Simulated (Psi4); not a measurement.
singlet silylene (H2Si), singlet, geometry from GFN2-xTB.

Input for Psi4:
```
memory 2 GB

molecule mol {
0 1
  Si   -0.006668   -0.002780    0.122759
  H     0.047787    1.131724   -0.834069
  H     0.045568   -1.092808   -0.884561
}

set basis 6-311g**
set reference rhf

energy('fno-ccsd(t)')
print_variables()
```

Problem. Give the nuclear repulsion energy that Psi4 1.11 prints for this geometry. It depends only on the nuclear charges and positions, not on the method or basis.

Solution. 10.2148 Eh

Problem. What MP2 correlation energy does FNO-CCSD(T)/6-311G** give?

Solution. -0.2120 Eh
